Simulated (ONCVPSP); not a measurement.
## How hard is this Pa (Z = 91) ONCV potential?

- Element: Pa (Z = 91)
- Generator: ONCVPSP 4.0.1
- Type: optimised norm-conserving Vanderbilt (ONCV)
- Functional: LDA (Perdew-Wang 92)
- Relativity: scalar-relativistic
- Frozen core: [Xe] 4f14 5d10
- Valence charge: 13
- Reference configuration: 5f2 6s2 6p6 6d1 7s2
- Partial waves: 6s+7s: rc 2.80 bohr, ncon 4, nbas 9, qcut 4.1 1/bohr, 3 projectors, debl 0.6 Ha; 6p: rc 2.80 bohr, ncon 3, nbas 7, qcut 4.5 1/bohr, 1 projector; 6d: rc 2.75 bohr, ncon 5, nbas 8, qcut 3.7 1/bohr, 1 projector; 5f: rc 1.20 bohr, ncon 3, nbas 7, qcut 8.5 1/bohr, 2 projectors, debl 3.6 Ha
- Local potential: polynomial inside 0.85 bohr (lpopt 5, dvloc0 2 Ha)
- Core correction: Teter function, fcfact 1.5, rcfact 1.25

For each optimised wave give the share of its norm inside rc, the residual kinetic energy above qcut (Ha) and the cutoffs (Ha) for errors of 10, 1, 0.1 and 0.01 mHa per electron.

```
         wave  norm inside rc  residual KE  10 mHa  1 mHa  0.1 mHa     0.01 mHa
           6s           0.987      4.6e-06     2.2    4.6      6.6          7.8
           7s           0.153      2.1e-05     2.0    5.2      7.2         11.4
s projector 3           0.188      6.7e-05     2.7    6.4      8.2         13.9
           6p           0.920      8.3e-07     3.4    4.5      5.5          8.1
           6d           0.405      1.1e-04     3.1    4.3      6.7         25.9
           5f           0.363      8.1e-03    35.4  127.8    201.8  not reached
f projector 2           0.080      1.4e-02    37.3   63.1    117.6        175.2
```

The occupied waves need 128 Ha and 202 Ha for 1 and 0.1 mHa. Note: ghosts flagged at negative energy: s at -414.0 eV, p at -305.5 eV, d at -134.0 eV; GHOST(+) flagged for s at 94.7 eV. A true bound ghost makes a file unfit for plane-wave use. 1 of 4 tests not solved or not reliable.

The ONCVPSP run behind this took 4.4 s of wall time on one thread (processor not recorded).
